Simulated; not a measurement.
Geometry optimisation of trans-V(MeOH)2(acac)2 (C₁₂H₂₂O₆V).

```yaml
crystal:
  periodic: [false, false, false]
  atoms:
    - {symbol: C, position_ang: [-0.079420, -1.096340, 2.877500]}
    - {symbol: C, position_ang: [-1.071880, -0.037750, -2.911850]}
    - {symbol: C, position_ang: [2.882800, 1.131820, -0.281350]}
    - {symbol: C, position_ang: [4.356090, 0.884890, -0.564830]}
    - {symbol: C, position_ang: [2.511290, 2.441130, 0.039470]}
    - {symbol: C, position_ang: [1.205850, 2.849880, 0.330470]}
    - {symbol: C, position_ang: [1.000890, 4.322950, 0.646990]}
    - {symbol: C, position_ang: [-2.562110, -0.807510, 0.269420]}
    - {symbol: C, position_ang: [-4.037520, -0.554790, 0.539310]}
    - {symbol: C, position_ang: [-2.186840, -2.125260, -0.020840]}
    - {symbol: C, position_ang: [-0.878170, -2.531890, -0.310110]}
    - {symbol: C, position_ang: [-0.660790, -4.011510, -0.586540]}
    - {symbol: O, position_ang: [0.424640, 0.024260, 2.179850]}
    - {symbol: O, position_ang: [0.043910, 0.453910, -2.198030]}
    - {symbol: O, position_ang: [2.108750, 0.146440, -0.372110]}
    - {symbol: O, position_ang: [0.192950, 2.107870, 0.369980]}
    - {symbol: O, position_ang: [-1.786190, 0.179710, 0.342790]}
    - {symbol: O, position_ang: [0.127240, -1.779320, -0.377960]}
    - {symbol: V, position_ang: [0.169820, 0.175370, -0.011620]}
    - {symbol: H, position_ang: [-0.171690, 0.775580, 2.321790]}
    - {symbol: H, position_ang: [-0.012980, -0.928680, 3.960190]}
    - {symbol: H, position_ang: [0.548290, -1.945120, 2.605820]}
    - {symbol: H, position_ang: [-1.116780, -1.317610, 2.605800]}
    - {symbol: H, position_ang: [0.794020, -0.143880, -2.339920]}
    - {symbol: H, position_ang: [-0.891710, 0.036120, -3.992190]}
    - {symbol: H, position_ang: [-1.920120, 0.592920, -2.644510]}
    - {symbol: H, position_ang: [-1.302230, -1.075990, -2.650730]}
    - {symbol: H, position_ang: [4.678910, 1.477260, -1.418540]}
    - {symbol: H, position_ang: [4.955990, 1.172170, 0.295390]}
    - {symbol: H, position_ang: [4.513370, -0.169800, -0.776740]}
    - {symbol: H, position_ang: [3.288610, 3.190820, 0.061980]}
    - {symbol: H, position_ang: [1.413630, 4.940930, -0.146520]}
    - {symbol: H, position_ang: [1.507160, 4.577760, 1.576230]}
    - {symbol: H, position_ang: [-0.061900, 4.528080, 0.750550]}
    - {symbol: H, position_ang: [-4.377790, -1.151600, 1.383170]}
    - {symbol: H, position_ang: [-4.189850, 0.499440, 0.757450]}
    - {symbol: H, position_ang: [-4.629300, -0.830530, -0.330800]}
    - {symbol: H, position_ang: [-2.960270, -2.879370, -0.022720]}
    - {symbol: H, position_ang: [-1.267210, -4.334190, -1.430510]}
    - {symbol: H, position_ang: [-0.948650, -4.600210, 0.281800]}
    - {symbol: H, position_ang: [0.389180, -4.187940, -0.807510]}
basis:
  gaussian: {orbitals: def2-SVP}
magnetization: {spin_polarized: true, initial_magnetization: 3}
hamiltonian: {xc: pbe, dispersion: d4}
scf: {lower_state_search: "off"}
output: {orbitals: {seedname: orbitals}}
relax: {f_tol: 0.03, max_steps: 70}
```

```sh
$ dft run in.yaml --threads 2 --pin off --events-out ev --progress --plain --max-ram 22528MiB --backend cuda --devices 0, --max-vram 18GiB
```

Shortened log:

```
Functional definition: PBE
mean field -50719.18746013 eV, -1863.8957604598 hartree, gradient 6.2e-6 eV, S^2 3.758863; 0 other end points of the search recorded, 0 dependent functions left out
relax step   1: F+E_penalty+E_count = -50720.49238389 eV  Δ(F+E_penalty+E_count) = +0.000e0 eV  max|allowed force component| = 1.601e0 eV/Å  Δτ_max = 0.0000 Å  (28 SCF iters, accepted)
mean field -50719.55014597 eV, -1863.9090889187 hartree, gradient 1.7e-6 eV, S^2 3.759196; 0 other end points of the search recorded, 0 dependent functions left out
relax step   2: F+E_penalty+E_count = -50720.83676662 eV  Δ(F+E_penalty+E_count) = -3.444e-1 eV  max|allowed force component| = 5.835e-1 eV/Å  Δτ_max = 0.0697 Å  (28 SCF iters, accepted)
mean field -50719.59994451 eV, -1863.9109189810 hartree, gradient 2.4e-6 eV, S^2 3.759324; 0 other end points of the search recorded, 0 dependent functions left out
relax step   3: F+E_penalty+E_count = -50720.88010377 eV  Δ(F+E_penalty+E_count) = -4.334e-2 eV  max|allowed force component| = 2.169e-1 eV/Å  Δτ_max = 0.0542 Å  (28 SCF iters, accepted)
mean field -50719.60255126 eV, -1863.9110147774 hartree, gradient 2.0e-6 eV, S^2 3.759269; 0 other end points of the search recorded, 0 dependent functions left out
relax step   4: F+E_penalty+E_count = -50720.88367821 eV  Δ(F+E_penalty+E_count) = -3.574e-3 eV  max|allowed force component| = 1.781e-1 eV/Å  Δτ_max = 0.0299 Å  (29 SCF iters, accepted)
mean field -50719.60578094 eV, -1863.9111334661 hartree, gradient 2.6e-6 eV, S^2 3.759310; 0 other end points of the search recorded, 0 dependent functions left out
relax step   5: F+E_penalty+E_count = -50720.88653470 eV  Δ(F+E_penalty+E_count) = -2.856e-3 eV  max|allowed force component| = 1.792e-1 eV/Å  Δτ_max = 0.0341 Å  (28 SCF iters, accepted)
mean field -50719.61022656 eV, -1863.9112968396 hartree, gradient 1.9e-6 eV, S^2 3.759327; 0 other end points of the search recorded, 0 dependent functions left out
relax step   6: F+E_penalty+E_count = -50720.89125532 eV  Δ(F+E_penalty+E_count) = -4.721e-3 eV  max|allowed force component| = 7.918e-2 eV/Å  Δτ_max = 0.0583 Å  (28 SCF iters, accepted)
mean field -50719.61377909 eV, -1863.9114273926 hartree, gradient 1.8e-6 eV, S^2 3.759364; 0 other end points of the search recorded, 0 dependent functions left out
relax step   7: F+E_penalty+E_count = -50720.89532756 eV  Δ(F+E_penalty+E_count) = -4.072e-3 eV  max|allowed force component| = 3.820e-2 eV/Å  Δτ_max = 0.0748 Å  (29 SCF iters, accepted)
mean field -50719.61627465 eV, -1863.9115191028 hartree, gradient 2.1e-6 eV, S^2 3.759408; 0 other end points of the search recorded, 0 dependent functions left out
relax step   8: F+E_penalty+E_count = -50720.89794881 eV  Δ(F+E_penalty+E_count) = -2.621e-3 eV  max|allowed force component| = 1.098e-1 eV/Å  Δτ_max = 0.1033 Å  (28 SCF iters, accepted)
mean field -50719.61869094 eV, -1863.9116078999 hartree, gradient 1.6e-6 eV, S^2 3.759433; 0 other end points of the search recorded, 0 dependent functions left out
relax step   9: F+E_penalty+E_count = -50720.90031412 eV  Δ(F+E_penalty+E_count) = -2.365e-3 eV  max|allowed force component| = 1.146e-1 eV/Å  Δτ_max = 0.0655 Å  (28 SCF iters, accepted)
mean field -50719.62281087 eV, -1863.9117593042 hartree, gradient 2.9e-6 eV, S^2 3.759489; 0 other end points of the search recorded, 0 dependent functions left out
relax step  10: F+E_penalty+E_count = -50720.90402151 eV  Δ(F+E_penalty+E_count) = -3.707e-3 eV  max|allowed force component| = 1.158e-1 eV/Å  Δτ_max = 0.1616 Å  (27 SCF iters, accepted)
mean field -50719.62588228 eV, -1863.9118721768 hartree, gradient 1.8e-6 eV, S^2 3.759478; 0 other end points of the search recorded, 0 dependent functions left out
relax step  11: F+E_penalty+E_count = -50720.90729329 eV  Δ(F+E_penalty+E_count) = -3.272e-3 eV  max|allowed force component| = 9.656e-2 eV/Å  Δτ_max = 0.0236 Å  (28 SCF iters, accepted)
mean field -50719.63172588 eV, -1863.9120869251 hartree, gradient 1.6e-6 eV, S^2 3.759516; 0 other end points of the search recorded, 0 dependent functions left out
relax step  12: F+E_penalty+E_count = -50720.91390172 eV  Δ(F+E_penalty+E_count) = -6.608e-3 eV  max|allowed force component| = 1.854e-1 eV/Å  Δτ_max = 0.1211 Å  (28 SCF iters, accepted)
mean field -50719.63823641 eV, -1863.9123261824 hartree, gradient 1.8e-6 eV, S^2 3.759549; 0 other end points of the search recorded, 0 dependent functions left out
relax step  13: F+E_penalty+E_count = -50720.91998627 eV  Δ(F+E_penalty+E_count) = -6.085e-3 eV  max|allowed force component| = 1.705e-1 eV/Å  Δτ_max = 0.0486 Å  (28 SCF iters, accepted)
mean field -50719.64506572 eV, -1863.9125771551 hartree, gradient 2.1e-6 eV, S^2 3.759591; 0 other end points of the search recorded, 0 dependent functions left out
relax step  14: F+E_penalty+E_count = -50720.92601844 eV  Δ(F+E_penalty+E_count) = -6.032e-3 eV  max|allowed force component| = 1.526e-1 eV/Å  Δτ_max = 0.0493 Å  (28 SCF iters, accepted)
mean field -50719.65274434 eV, -1863.9128593391 hartree, gradient 1.9e-6 eV, S^2 3.759629; 0 other end points of the search recorded, 0 dependent functions left out
relax step  15: F+E_penalty+E_count = -50720.93268339 eV  Δ(F+E_penalty+E_count) = -6.665e-3 eV  max|allowed force component| = 2.113e-1 eV/Å  Δτ_max = 0.0883 Å  (28 SCF iters, accepted)
mean field -50719.66096483 eV, -1863.9131614364 hartree, gradient 3.3e-6 eV, S^2 3.759627; 0 other end points of the search recorded, 0 dependent functions left out
relax step  16: F+E_penalty+E_count = -50720.94123037 eV  Δ(F+E_penalty+E_count) = -8.547e-3 eV  max|allowed force component| = 1.915e-1 eV/Å  Δτ_max = 0.0562 Å  (23 SCF iters, accepted)
mean field -50719.66865023 eV, -1863.9134438698 hartree, gradient 2.4e-6 eV, S^2 3.759635; 0 other end points of the search recorded, 0 dependent functions left out
relax step  17: F+E_penalty+E_count = -50720.94989311 eV  Δ(F+E_penalty+E_count) = -8.663e-3 eV  max|allowed force component| = 2.126e-1 eV/Å  Δτ_max = 0.1073 Å  (27 SCF iters, accepted)
mean field -50719.67493961 eV, -1863.9136750004 hartree, gradient 1.9e-6 eV, S^2 3.759654; 0 other end points of the search recorded, 0 dependent functions left out
relax step  18: F+E_penalty+E_count = -50720.95593224 eV  Δ(F+E_penalty+E_count) = -6.039e-3 eV  max|allowed force component| = 2.012e-1 eV/Å  Δτ_max = 0.0562 Å  (27 SCF iters, accepted)
mean field -50719.68245974 eV, -1863.9139513597 hartree, gradient 2.5e-6 eV, S^2 3.759717; 0 other end points of the search recorded, 0 dependent functions left out
relax step  19: F+E_penalty+E_count = -50720.96502301 eV  Δ(F+E_penalty+E_count) = -9.091e-3 eV  max|allowed force component| = 1.285e-1 eV/Å  Δτ_max = 0.0498 Å  (28 SCF iters, accepted)
mean field -50719.69039750 eV, -1863.9142430673 hartree, gradient 2.5e-6 eV, S^2 3.759828; 0 other end points of the search recorded, 0 dependent functions left out
relax step  20: F+E_penalty+E_count = -50720.97245817 eV  Δ(F+E_penalty+E_count) = -7.435e-3 eV  max|allowed force component| = 1.503e-1 eV/Å  Δτ_max = 0.0962 Å  (28 SCF iters, accepted)
mean field -50719.69732752 eV, -1863.9144977407 hartree, gradient 2.7e-6 eV, S^2 3.759849; 0 other end points of the search recorded, 0 dependent functions left out
relax step  21: F+E_penalty+E_count = -50720.97899185 eV  Δ(F+E_penalty+E_count) = -6.534e-3 eV  max|allowed force component| = 1.207e-1 eV/Å  Δτ_max = 0.0667 Å  (24 SCF iters, accepted)
mean field -50719.70223831 eV, -1863.9146782091 hartree, gradient 2.4e-6 eV, S^2 3.759938; 0 other end points of the search recorded, 0 dependent functions left out
relax step  22: F+E_penalty+E_count = -50720.98275193 eV  Δ(F+E_penalty+E_count) = -3.760e-3 eV  max|allowed force component| = 1.624e-1 eV/Å  Δτ_max = 0.1130 Å  (28 SCF iters, accepted)
mean field -50719.70804885 eV, -1863.9148917422 hartree, gradient 2.4e-6 eV, S^2 3.759887; 0 other end points of the search recorded, 0 dependent functions left out
relax step  23: F+E_penalty+E_count = -50720.98833236 eV  Δ(F+E_penalty+E_count) = -5.580e-3 eV  max|allowed force component| = 7.320e-2 eV/Å  Δτ_max = 0.0249 Å  (29 SCF iters, accepted)
mean field -50719.70644158 eV, -1863.9148326763 hartree, gradient 2.4e-6 eV, S^2 3.759777; 0 other end points of the search recorded, 0 dependent functions left out
relax step  24: F+E_penalty+E_count = -50720.98656781 eV  Δ(F+E_penalty+E_count) = +1.765e-3 eV  max|allowed force component| = 1.293e-1 eV/Å  Δτ_max = 0.0612 Å  (30 SCF iters, rejected (line search))
mean field -50719.71003576 eV, -1863.9149647598 hartree, gradient 2.2e-6 eV, S^2 3.759847; 0 other end points of the search recorded, 0 dependent functions left out
relax step  25: F+E_penalty+E_count = -50720.99048563 eV  Δ(F+E_penalty+E_count) = -2.153e-3 eV  max|allowed force component| = 6.320e-2 eV/Å  Δτ_max = 0.0298 Å  (26 SCF iters, accepted)
mean field -50719.71195265 eV, -1863.9150352042 hartree, gradient 2.3e-6 eV, S^2 3.759829; 0 other end points of the search recorded, 0 dependent functions left out
relax step  26: F+E_penalty+E_count = -50720.99247296 eV  Δ(F+E_penalty+E_count) = -1.987e-3 eV  max|allowed force component| = 4.599e-2 eV/Å  Δτ_max = 0.0627 Å  (25 SCF iters, accepted)
mean field -50719.71291196 eV, -1863.9150704582 hartree, gradient 3.0e-6 eV, S^2 3.759835; 0 other end points of the search recorded, 0 dependent functions left out
relax step  27: F+E_penalty+E_count = -50720.99356055 eV  Δ(F+E_penalty+E_count) = -1.088e-3 eV  max|allowed force component| = 5.709e-2 eV/Å  Δτ_max = 0.0488 Å  (24 SCF iters, accepted)
mean field -50719.71378755 eV, -1863.9151026358 hartree, gradient 3.1e-6 eV, S^2 3.759853; 0 other end points of the search recorded, 0 dependent functions left out
relax step  28: F+E_penalty+E_count = -50720.99448382 eV  Δ(F+E_penalty+E_count) = -9.233e-4 eV  max|allowed force component| = 3.768e-2 eV/Å  Δτ_max = 0.0371 Å  (25 SCF iters, accepted)
mean field -50719.71385354 eV, -1863.9151050608 hartree, gradient 1.8e-6 eV, S^2 3.759888; 0 other end points of the search recorded, 0 dependent functions left out
relax step  29: F+E_penalty+E_count = -50720.99456551 eV  Δ(F+E_penalty+E_count) = -8.169e-5 eV  max|allowed force component| = 1.271e-1 eV/Å  Δτ_max = 0.0621 Å  (28 SCF iters, accepted)
mean field -50719.71483356 eV, -1863.9151410760 hartree, gradient 2.3e-6 eV, S^2 3.759891; 0 other end points of the search recorded, 0 dependent functions left out
relax step  30: F+E_penalty+E_count = -50720.99548790 eV  Δ(F+E_penalty+E_count) = -9.224e-4 eV  max|allowed force component| = 2.359e-2 eV/Å  Δτ_max = 0.0239 Å  (25 SCF iters, accepted)
Total energy: -50720.99557543 eV, -1863.9622074713 hartree
Atom 0 at    -0.334573    -0.849896     2.973339 Å, force    -0.002429    -0.002453    -0.001917 eV/Å
Atom 1 at    -0.985099    -0.184073    -2.902136 Å, force     0.003094     0.002537     0.001760 eV/Å
Atom 2 at     2.926057     1.197768    -0.447964 Å, force     0.007722     0.008609    -0.007985 eV/Å
Atom 3 at     4.347042     0.922619    -0.890567 Å, force     0.001960    -0.000272    -0.001158 eV/Å
Atom 4 at     2.563909     2.498488    -0.021478 Å, force    -0.004820    -0.003171    -0.000758 eV/Å
Atom 5 at     1.280117     2.882949     0.432046 Å, force     0.013374     0.021433     0.007650 eV/Å
Atom 6 at     1.029513     4.317367     0.845193 Å, force    -0.005977    -0.010667    -0.001773 eV/Å
Atom 7 at    -2.630391    -0.905057     0.216473 Å, force     0.008919     0.003324     0.003702 eV/Å
Atom 8 at    -4.097616    -0.584638     0.407636 Å, force    -0.008022     0.014017     0.001288 eV/Å
Atom 9 at    -2.225265    -2.243788    -0.008435 Å, force     0.003208    -0.000144     0.002890 eV/Å
Atom 10 at    -0.886234    -2.655793    -0.222580 Å, force    -0.004599     0.012053    -0.009341 eV/Å
Atom 11 at    -0.571826    -4.122019    -0.429362 Å, force     0.003883    -0.003537     0.000404 eV/Å
Atom 12 at     0.465577     0.001167     2.149868 Å, force    -0.005657     0.005365     0.002655 eV/Å
Atom 13 at     0.025937     0.443158    -2.110309 Å, force     0.005926    -0.006179     0.001847 eV/Å
Atom 14 at     2.124236     0.189474    -0.499769 Å, force     0.006892    -0.002728     0.004938 eV/Å
Atom 15 at     0.265777     2.091358     0.535240 Å, force    -0.004547     0.003468     0.003986 eV/Å
Atom 16 at    -1.829117     0.103162     0.274082 Å, force    -0.017606    -0.010768    -0.001328 eV/Å
Atom 17 at     0.125660    -1.859201    -0.257899 Å, force    -0.003657    -0.016136     0.002158 eV/Å
Atom 18 at     0.166176     0.129084     0.019307 Å, force    -0.008013    -0.002733    -0.003780 eV/Å
Atom 19 at     0.259966     0.944430     2.330538 Å, force     0.005063    -0.007755    -0.005485 eV/Å
Atom 20 at    -0.036547    -0.754659     4.039607 Å, force    -0.003106    -0.001776    -0.003890 eV/Å
Atom 21 at    -0.148274    -1.887774     2.640569 Å, force    -0.002961     0.009512     0.003344 eV/Å
Atom 22 at    -1.417852    -0.631649     2.863171 Å, force     0.010063    -0.001003     0.000533 eV/Å
Atom 23 at     0.912976     0.091835    -2.337651 Å, force    -0.008833     0.002618    -0.000507 eV/Å
Atom 24 at    -0.832606     0.038061    -3.979893 Å, force     0.000846    -0.000330     0.002160 eV/Å
Atom 25 at    -1.951823     0.246275    -2.582081 Å, force     0.000703    -0.001798     0.000162 eV/Å
Atom 26 at    -1.017792    -1.282624    -2.743332 Å, force     0.001149    -0.000092    -0.000161 eV/Å
Atom 27 at     4.981368     1.829089    -0.898131 Å, force    -0.011147    -0.015140    -0.000252 eV/Å
Atom 28 at     4.805321     0.167792    -0.216521 Å, force    -0.003902     0.008392    -0.008425 eV/Å
Atom 29 at     4.342723     0.470908    -1.905091 Å, force     0.005308     0.005210     0.011988 eV/Å
Atom 30 at     3.344128     3.272126    -0.043552 Å, force    -0.001301     0.000715     0.000095 eV/Å
Atom 31 at     1.938641     4.945118     0.799015 Å, force     0.000259     0.002264    -0.000093 eV/Å
Atom 32 at     0.618550     4.346394     1.876353 Å, force     0.002049    -0.002257    -0.005093 eV/Å
Atom 33 at     0.250922     4.760899     0.188940 Å, force     0.005110    -0.002174     0.002084 eV/Å
Atom 34 at    -4.742727    -1.482782     0.370090 Å, force     0.004195     0.016733     0.001585 eV/Å
Atom 35 at    -4.247537    -0.068695     1.380347 Å, force     0.003658    -0.014973    -0.023589 eV/Å
Atom 36 at    -4.428779     0.132052    -0.374813 Å, force     0.007670    -0.017634     0.018944 eV/Å
Atom 37 at    -3.005069    -3.018382    -0.017773 Å, force    -0.001103     0.001129     0.001165 eV/Å
Atom 38 at    -1.472804    -4.763485    -0.406339 Å, force     0.008988     0.003036    -0.001339 eV/Å
Atom 39 at     0.137440    -4.465335     0.353633 Å, force    -0.006668     0.002716    -0.006291 eV/Å
Atom 40 at    -0.050116    -4.261703    -1.399750 Å, force    -0.005693     0.000586     0.007826 eV/Å
Dipole moment:    -0.145232    -0.100270    -0.021584 e Å
Checks for a lower state left out: stability, starts, cluster_reference, orbital_swaps, neighbouring_geometries, increment
```

It took 2.5 min on 2 threads of AMD EPYC 7R13 on a shared host and a share (18 GiB) of an NVIDIA H100 80GB HBM3, peak host memory 1.1 GiB.

Another isomer (quartet) lies 0.11 eV lower at PBE-D4/def2-SVP; other spin states weren't run for this one.
